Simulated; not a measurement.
# Nudged elastic band run: CH$_{7}$BClN

Input:

```yaml
crystal:
  periodic: [false, false, false]
  atoms:
    - { symbol: B, position_ang: [0.086625, -0.289209, 0.108032] }
    - { symbol: H, position_ang: [0.402946, 0.575917, 0.900122] }
    - { symbol: H, position_ang: [0.999567, -0.799436, -0.510134] }
    - { symbol: Cl, position_ang: [-1.314862, 0.254681, -1.014699] }
    - { symbol: "N", position_ang: [-0.584863, -1.487663, 0.992471] }
    - { symbol: H, position_ang: [-0.937311, -2.202679, 0.338962] }
    - { symbol: C, position_ang: [0.339253, -2.095287, 1.986967] }
    - { symbol: H, position_ang: [1.204934, -2.502071, 1.44487] }
    - { symbol: H, position_ang: [0.686968, -1.298716, 2.6603] }
    - { symbol: H, position_ang: [-0.157788, -2.891353, 2.563146] }
    - { symbol: H, position_ang: [-1.420469, -1.104987, 1.459262] }
basis:
  gaussian: { orbitals: "6-31G*" }
hamiltonian:
  xc: pbe
  dispersion: d4
neb:
  order_check: false
  images: 7
  f_tol: 0.05
  max_iterations: 60
  initial_path: linear
  final_atoms:
    - { symbol: B, position_ang: [0.283485, -0.83488151, -0.44461011] }
    - { symbol: H, position_ang: [-1.67691193, 0.47519116, 2.78469348] }
    - { symbol: H, position_ang: [1.41560566, -0.43289129, -0.42464916] }
    - { symbol: Cl, position_ang: [-0.80231618, -0.31810809, -1.76680901] }
    - { symbol: "N", position_ang: [-0.20167627, -1.69239431, 0.54431298] }
    - { symbol: H, position_ang: [-1.16954027, -2.01784633, 0.49114299] }
    - { symbol: C, position_ang: [0.55499041, -2.20959267, 1.67754054] }
    - { symbol: H, position_ang: [0.61100736, -3.31309499, 1.65350253] }
    - { symbol: H, position_ang: [1.57900105, -1.80912367, 1.63650609] }
    - { symbol: H, position_ang: [0.09984279, -1.90357464, 2.63711086] }
    - { symbol: H, position_ang: [-1.38848762, 0.21551335, 2.14055782] }
```

Run as:

```bash
$ dft run input.yaml --threads 1 --pin off --max-ram 2048MiB --backend cpu --events-out ev --progress --plain --runs-dir out
```

Output, in part (warnings, iteration lines, the closing report on the highest movable image, with atoms numbered from 0):

```
NEB end point (image 0): max|allowed force component| = 1.873e-2 eV/Å (the criterion of neb.relax_end_points is 1.000e-2)
NEB end point (image 8): max|allowed force component| = 1.521e-2 eV/Å (the criterion of neb.relax_end_points is 1.000e-2)
NEB iter   1: max|band force component| = 6.816e0 eV/Å  barrier→ = 6.8011 eV  barrier← = 6.6643 eV  Δτ_max = 0.2000 Å  (250 SCF iters)
NEB iter   2: max|band force component| = 3.490e0 eV/Å  barrier→ = 3.6558 eV  barrier← = 3.5191 eV  Δτ_max = 0.2000 Å  (231 SCF iters)
NEB iter   3: max|band force component| = 4.485e0 eV/Å  barrier→ = 2.8173 eV  barrier← = 2.6806 eV  Δτ_max = 0.1024 Å  (221 SCF iters)
NEB iter   4: max|band force component| = 1.284e0 eV/Å  barrier→ = 2.6054 eV  barrier← = 2.4686 eV  Δτ_max = 0.2000 Å  (204 SCF iters)
NEB iter   5: max|band force component| = 1.198e0 eV/Å  barrier→ = 2.2194 eV  barrier← = 2.0827 eV  Δτ_max = 0.2000 Å  (202 SCF iters)
NEB iter   6: max|band force component| = 8.725e-1 eV/Å  barrier→ = 2.1049 eV  barrier← = 1.9681 eV  Δτ_max = 0.2000 Å  (193 SCF iters)
NEB iter   7: max|band force component| = 7.752e-1 eV/Å  barrier→ = 2.0363 eV  barrier← = 1.8995 eV  Δτ_max = 0.1269 Å  (199 SCF iters)
NEB iter   8: max|band force component| = 4.100e-1 eV/Å  barrier→ = 1.9379 eV  barrier← = 1.8011 eV  CI = image 3  Δτ_max = 0.1349 Å  (202 SCF iters)
NEB iter   9: max|band force component| = 2.847e-1 eV/Å  barrier→ = 1.8988 eV  barrier← = 1.7621 eV  CI = image 3  Δτ_max = 0.1999 Å  (198 SCF iters)
NEB iter  10: max|band force component| = 2.860e-1 eV/Å  barrier→ = 1.8661 eV  barrier← = 1.7293 eV  CI = image 3  Δτ_max = 0.1007 Å  (194 SCF iters)
NEB iter  11: max|band force component| = 3.065e-1 eV/Å  barrier→ = 1.8565 eV  barrier← = 1.7198 eV  CI = image 3  Δτ_max = 0.0501 Å  (195 SCF iters)
NEB iter  12: max|band force component| = 1.502e-1 eV/Å  barrier→ = 1.8523 eV  barrier← = 1.7155 eV  CI = image 3  Δτ_max = 0.1001 Å  (206 SCF iters)
NEB iter  13: max|band force component| = 1.121e-1 eV/Å  barrier→ = 1.8504 eV  barrier← = 1.7137 eV  CI = image 3  Δτ_max = 0.1002 Å  (199 SCF iters)
NEB iter  14: max|band force component| = 8.141e-2 eV/Å  barrier→ = 1.8496 eV  barrier← = 1.7128 eV  CI = image 3  Δτ_max = 0.1002 Å  (205 SCF iters)
NEB iter  15: max|band force component| = 8.258e-2 eV/Å  barrier→ = 1.8492 eV  barrier← = 1.7125 eV  CI = image 3  Δτ_max = 0.0501 Å  (205 SCF iters)
NEB iter  16: max|band force component| = 7.767e-2 eV/Å  barrier→ = 1.8489 eV  barrier← = 1.7122 eV  CI = image 3  Δτ_max = 0.0500 Å  (206 SCF iters)
NEB iter  17: max|band force component| = 8.616e-2 eV/Å  barrier→ = 1.8487 eV  barrier← = 1.7119 eV  CI = image 3  Δτ_max = 0.1001 Å  (206 SCF iters)
NEB iter  18: max|band force component| = 9.173e-2 eV/Å  barrier→ = 1.8485 eV  barrier← = 1.7117 eV  CI = image 3  Δτ_max = 0.1000 Å  (204 SCF iters)
NEB iter  19: max|band force component| = 9.141e-2 eV/Å  barrier→ = 1.8484 eV  barrier← = 1.7117 eV  CI = image 3  Δτ_max = 0.1000 Å  (204 SCF iters)
NEB iter  20: max|band force component| = 8.302e-2 eV/Å  barrier→ = 1.8484 eV  barrier← = 1.7116 eV  CI = image 3  Δτ_max = 0.1001 Å  (206 SCF iters)
NEB iter  21: max|band force component| = 7.012e-2 eV/Å  barrier→ = 1.8484 eV  barrier← = 1.7116 eV  CI = image 3  Δτ_max = 0.1003 Å  (180 SCF iters)
NEB iter  22: max|band force component| = 5.547e-2 eV/Å  barrier→ = 1.8484 eV  barrier← = 1.7116 eV  CI = image 3  Δτ_max = 0.1005 Å  (169 SCF iters)
NEB iter  23: max|band force component| = 5.695e-2 eV/Å  barrier→ = 1.8484 eV  barrier← = 1.7116 eV  CI = image 3  Δτ_max = 0.1004 Å  (168 SCF iters)
NEB iter  24: max|band force component| = 7.860e-2 eV/Å  barrier→ = 1.8484 eV  barrier← = 1.7116 eV  CI = image 3  Δτ_max = 0.0500 Å  (164 SCF iters)
NEB iter  25: max|band force component| = 5.411e-2 eV/Å  barrier→ = 1.8484 eV  barrier← = 1.7116 eV  CI = image 3  Δτ_max = 0.0501 Å  (154 SCF iters)
NEB iter  26: max|band force component| = 3.222e-2 eV/Å  barrier→ = 1.8484 eV  barrier← = 1.7116 eV  CI = image 3  Δτ_max = 0.0000 Å  (344 SCF iters)
Total energy: -15829.52431057 eV, -581.7242887765 hartree
Atom 0 at    -0.167113    -0.337207     0.248930 Å, force     0.000173    -0.000371    -0.000697 eV/Å
Atom 1 at    -0.904886     0.665201     0.904424 Å, force    -0.000173     0.000318     0.000159 eV/Å
Atom 2 at     0.959785     0.065873     0.380519 Å, force     0.000046     0.000011     0.000025 eV/Å
Atom 3 at    -0.849878    -0.373685    -1.443666 Å, force     0.000119     0.000007     0.000259 eV/Å
Atom 4 at    -0.511233    -1.520893     1.181067 Å, force    -0.000255     0.000260    -0.000089 eV/Å
Atom 5 at    -1.342311    -2.040958     0.887489 Å, force     0.000121     0.000012     0.000103 eV/Å
Atom 6 at     0.548622    -2.372007     1.721123 Å, force    -0.000047    -0.000028    -0.000048 eV/Å
Atom 7 at     1.010251    -3.011505     0.942980 Å, force     0.000009     0.000033     0.000013 eV/Å
Atom 8 at     1.337665    -1.735697     2.150240 Å, force     0.000043     0.000032     0.000046 eV/Å
Atom 9 at     0.155569    -3.018918     2.523433 Å, force     0.000001    -0.000008    -0.000011 eV/Å
Atom 10 at    -0.931472    -0.161007     1.432761 Å, force    -0.000038    -0.000266     0.000239 eV/Å
Dipole moment:    -0.031768    -0.318968     0.607208 e Å
```

The run converged. The profile has 2 maxima (images 1, 3) with wells between them (image 2): this band takes more than one step, which may be the mechanism or a detour left from its start path. Neighbouring images differ by up to 1.8 eV, so the band resolves the path poorly. Another band between the same ends (7 images) ends at a top of the same energy, where a vibrational analysis finds 1 clearly imaginary mode. The orbitals stay closed-shell, which can raise the energy where a bond breaks towards radicals; this wasn't checked here.

Final band (atoms are numbered from 1 in the order of the input):

```csv
image,path coordinate (Å),energy (eV),B1–H2 (Å),N5–H11 (Å),H2–H11 (Å)
0,0.00,0.00,1.21,1.03,2.54
1,2.04,0.10,1.21,1.03,2.34
2,4.09,0.02,1.21,1.03,2.55
3,6.13,1.85,1.41,1.45,0.98
4,6.99,0.71,2.19,2.16,0.76
5,7.85,0.23,2.84,2.74,0.75
6,8.72,0.16,3.47,3.00,0.75
7,9.58,0.14,3.75,2.88,0.75
8,10.44,0.14,4.00,2.76,0.75
```

Time of the run: 8.2 min on 1 thread of Arm Neoverse V1, with other jobs on the host, peak memory 0.13 GiB.
